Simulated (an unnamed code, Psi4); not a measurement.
Relaxed torsion scan: oxalic acid, SMILES O=C(O)C(=O)O (C2H2O4). Scanned: dihedral O1–C2–C4–O5; all other coordinates were relaxed at B3LYP-D3(BJ)/def2-SVP. Points at φ and −φ are mirror images.

Atom numbering (GFN2-xTB optimised geometry, Å):
```
8

O     -1.0107     0.8484    -1.1535
C     -0.7307     0.2481    -0.0078
O     -1.5016     0.1011     0.8968
C      0.7328    -0.2419     0.0106
O      1.0053    -0.8650     1.1459
O      1.5100    -0.0760    -0.8854
H     -1.9310     1.1610    -1.1720
H      1.9262    -1.1756     1.1654
```

Levels: PBE/def2-TZVP // B3LYP-D3(BJ)/def2-SVP (Psi4); PBE-D3(BJ)/def2-TZVP // B3LYP-D3(BJ)/def2-SVP (Psi4); PBE0-D3(BJ)/def2-TZVP // B3LYP-D3(BJ)/def2-SVP (Psi4); CCSD(T)/cc-pVTZ = unnamed code with CCSD(T) on RHF/cc-pVTZ, frozen core // B3LYP-D3(BJ)/def2-SVP.

Energies relative to the lowest point of each profile, in mEh; the last columns give the difference from CCSD(T):

```tsv
φ / °	PBE/def2-TZVP	PBE-D3(BJ)/def2-TZVP	PBE0-D3(BJ)/def2-TZVP	CCSD(T)/cc-pVTZ	PBE/def2-TZVP − CCSD(T)/cc-pVTZ	PBE-D3(BJ)/def2-TZVP − CCSD(T)/cc-pVTZ	PBE0-D3(BJ)/def2-TZVP − CCSD(T)/cc-pVTZ
-150	0.1	0.1	0.2	0.3	-0.2	-0.2	-0.2
-120	0.2	0.2	0.6	1.2	-1.0	-1.0	-0.6
-90	0.4	0.4	1.0	1.8	-1.4	-1.4	-0.8
-60	0.5	0.5	1.0	1.5	-1.0	-1.0	-0.5
-30	0.6	0.6	0.9	1.1	-0.5	-0.5	-0.2
0	0.6	0.6	0.9	1.1	-0.5	-0.5	-0.2
30	0.6	0.6	0.9	1.1	-0.5	-0.5	-0.2
60	0.5	0.5	1.0	1.5	-1.0	-1.0	-0.5
90	0.4	0.4	1.0	1.8	-1.4	-1.4	-0.8
120	0.2	0.2	0.6	1.2	-1.0	-1.0	-0.6
150	0.1	0.1	0.2	0.3	-0.2	-0.2	-0.2
180	0.0	0.0	0.0	0.0	0.0	0.0	0.0
```

PBE/def2-TZVP is furthest from CCSD(T)/cc-pVTZ at -90 (-1.4 mEh, below); its mean absolute difference over the points is 0.7 mEh.

PBE-D3(BJ)/def2-TZVP is furthest from CCSD(T)/cc-pVTZ at -90 (-1.4 mEh, below); its mean absolute difference over the points is 0.7 mEh.

PBE0-D3(BJ)/def2-TZVP is furthest from CCSD(T)/cc-pVTZ at -90 (-0.8 mEh, below); its mean absolute difference over the points is 0.4 mEh.
